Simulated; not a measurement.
All-electron atom: Pm+ in [Kr] 4d10 4f5 5s2 5p4 6s1 5f2 (not the ground configuration). Method: scalar-relativistic Kohn-Sham, PBEsol, spin-polarised, spherical densities, finite nucleus; open shells are filled with parallel spins first (spin-orbit coupling, left out, can overturn this in heavy ions); Fermi nuclear charge, rms radius 4.962 fm; computed with a radial shooting solver on a logarithmic mesh with Libxc functionals.

Normalised radial functions P(r) = r R(r), r in bohr:

```
   r/bohr * 5f up (the largest magnitude, 0.441, reaches the edge; | marks zero)
 0.003453                             *
  0.00558                             *
 0.009018                             *
  0.01457                             *
  0.02336                             *
  0.03776                             *
  0.06102                             *
  0.09861                             |*
   0.1581                             | *
   0.2555                             |   *
   0.4129                             |       *
   0.6673                             |        *
     1.07                             |   *
    1.729                        *    |
    2.794           *                 |
    4.515  *                          |
    7.239        *                    |
     11.7                       *     |
    18.91                             *
```

5f up: eigenvalue -3.393 eV, 1 radial node at r = 1.36 bohr, <r> = 5.71 bohr, 90 % of the charge inside 8.58 bohr.

The run behind this needed 0.3 s of wall time on one thread (processor not recorded).
